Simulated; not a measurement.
Values are calculated unless marked as measured or tabulated.
Question: Isoelectronic series with 71 electrons, each ion in its NIST ground configuration. Code: a radial shooting solver on a logarithmic mesh with Libxc functionals. Model: scalar-relativistic Kohn-Sham, PBE, spin-polarised, spherical densities, point nucleus; open shells are filled with parallel spins first (spin-orbit coupling, left out, can overturn this in heavy ions). Total energies (hartree) and mean radii <r> (bohr) (* marks an orbital that is empty in some or all of the ions):

ion,configuration,E (hartree),5d down*,5d up,4f down,4f up
Lu,[Xe] 4f14 5d1 6s2,-14563.3489,2.993,2.891,0.7231,0.7262
Fr16+,[Xe] 4f14 5d3,-24174.9556,0.8997,0.8993,0.3914,0.3921
Am24+,[Xe] 4f14 5d3,-30174.4396,0.7220,0.7219,0.3279,0.3283
Lr32+,[Xe] 4f14 5d3,-37101.7891,0.6069,0.6068,0.2833,0.2835

Estimate the row of Au8+ ([Xe] 4f14 5d3).

Answer: E (hartree) -18995.0817; 5d down* 1.235; 5d up 1.233; 4f down 0.4933; 4f up 0.4950.

Time and hardware: 5 timed runs behind this took 0.37 to 0.46 s of wall time each (median 0.38 s), on one thread (processor not recorded).
